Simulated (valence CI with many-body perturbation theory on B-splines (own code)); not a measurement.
# Cn³⁸⁺: E2, M1 decay

Calculated by valence CI with perturbative core correlation (CI+MBPT): six valence electrons over a frozen Dirac-Fock core [Xe] 4f14, a basis of 7 s, 7 p, 8 d, 6 f, 4 g, 1 h functions for each j, with the one-electron correlation potential Σ1 (screened to all orders), the two-electron term Σ2, the three-electron term Σ3, Breit, model QED; selected single and double excitations, second order for the rest, scaled by the run's own slope (own B-spline code, finite nucleus).

The last digits are not significant, and no measured levels were compared; by estimate large intervals hold to a few tenths of a per cent, small ones and those within an open d or f shell to about a per cent. Not all symmetries were solved, so the list stops early. Among the levels kept, up to 450 cm⁻¹ of a level comes from second order outside the variational space, and about a tenth of that is noise between levels of different J, which matters for small intervals. Only levels of the ground parity were solved; by the run's estimate the other parity begins above the list, which can be wrong where configurations are misplaced. The start configuration was taken from a lighter ion of the sequence.

Lines 1 to 9 of 9 in falling wavelength, among levels below 39.722 eV, chosen from the decays that carry over 1 % of a level's rate. Wavelengths and rates use the calculated energies. Electric multipoles are in the length gauge with retardation, E1 and E2 with the static RPA response of the core. M1 uses the relativistic operator with retardation. Weak lines are less certain than strong ones. Lines between different terms over intervals too small for the method are left out, as are lines whose strength nearly cancels. The highest levels of a list are the least certain.

Levels are named by their leading jj configuration (3d3/2^4 stands for four electrons in 3d with j = 3/2), which in mixed levels can hold well under half, so a name can repeat and another be missing.

| λ vac (Å) | Upper | Lower | Type | A (s⁻¹) | Branch % |
| --- | --- | --- | --- | --- | --- |
| 5255 | (5d3/2^4 5d5/2^2) J=2 | (5d3/2^4 5d5/2^2) J=4 | E2 | 4.78e-03 | 100.0 |
| 2022 | (5d3/2^4 5d5/2^2) J=0 | (5d3/2^4 5d5/2^2) J=2 | E2 | 2.20e+00 | 100.0 |
| 422.6 | (5d3/2^3 5d5/2^3) J=1 | (5d3/2^4 5d5/2^2) J=0 | M1 | 9.35e+04 | 12.8 |
| 365.2 | (5d3/2^3 5d5/2^3) J=3 | (5d3/2^4 5d5/2^2) J=2 | M1 | 1.73e+05 | 27.6 |
| 349.5 | (5d3/2^3 5d5/2^3) J=1 | (5d3/2^4 5d5/2^2) J=2 | M1 | 6.36e+05 | 87.2 |
| 341.5 | (5d3/2^3 5d5/2^3) J=3 | (5d3/2^4 5d5/2^2) J=4 | M1 | 4.52e+05 | 72.2 |
| 338.4 | (5d3/2^3 5d5/2^3) J=4 | (5d3/2^4 5d5/2^2) J=4 | M1 | 5.53e+05 | 99.9 |
| 314.5 | (5d3/2^3 5d5/2^3) J=5 | (5d3/2^4 5d5/2^2) J=4 | M1 | 1.23e+05 | 98.6 |
| 314.5 | (5d3/2^3 5d5/2^3) J=5 | (5d3/2^4 5d5/2^2) J=4 | E2 | 1.61e+03 | 1.3 |

The calculation behind this needed 38 min (wall time) on one thread of Intel Xeon at 2.3 GHz. The host was shared with other jobs.
